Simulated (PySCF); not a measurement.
C$_{4}$H$_{9}$, charge +1, singlet, geometry from GFN2-xTB (a state made from the parent by changing its charge).

PySCF was given this input:
```python
from pyscf import gto, scf, mcscf
import numpy

mol = gto.M(
    atom='''
C    -0.33367369    1.40776016   -0.05849622
C     0.00000000    0.00000000   -0.00000000
C     1.36861445   -0.41050607    0.23436692
C    -1.03494076   -0.99725409   -0.17587071
H     0.27397490    1.90194921   -0.82483171
H    -0.01490138    1.90370246    0.86516777
H    -1.38693174    1.60583294   -0.23873802
H     2.06448671    0.41586491    0.35245699
H     1.70398747   -1.06581064   -0.57731686
H     1.41511119   -1.06405738    1.11268261
H    -1.54464795   -0.83876845   -1.13285064
H    -0.67755497   -2.02169785   -0.11371898
H    -1.83352424   -0.83701520    0.55714883
''',
    basis='sto-3g',
    charge=1,
    verbose=4,
)

mf = scf.RHF(mol)
mf.kernel()
mc = mcscf.CASCI(mf, 6, 6)
mc.fix_spin_(ss=0.0)
mc.kernel()
occ = numpy.linalg.eigvalsh(mc.fcisolver.make_rdm1(mc.ci, mc.ncas, mc.nelecas))[::-1]
ss = mc.fcisolver.spin_square(mc.ci, mc.ncas, mc.nelecas)[0]
print('natural occupations', occ.round(4), ' <S^2>', round(ss, 4))
```

**Question.** What SCF-reference HOMO-LUMO gap does CASCI(6,6)/STO-3G run with PySCF give?

**Answer.** 16.53 eV

**Question.** Estimate the SCF-reference Mulliken (on the basis functions themselves) charges in atom order that CASCI(6,6)/STO-3G returns for this input.

**Answer.** C1 -0.23, C2 0.32, C3 -0.23, C4 -0.23, H5 0.16, H6 0.16, H7 0.13, H8 0.13, H9 0.16, H10 0.16, H11 0.16, H12 0.13, H13 0.16

**Question.** What is the computed natural occupations of the active orbitals (CASCI(6,6)/STO-3G)?

**Answer.** 2.00, 2.00, 2.00, 0.00, 0.00, 0.00
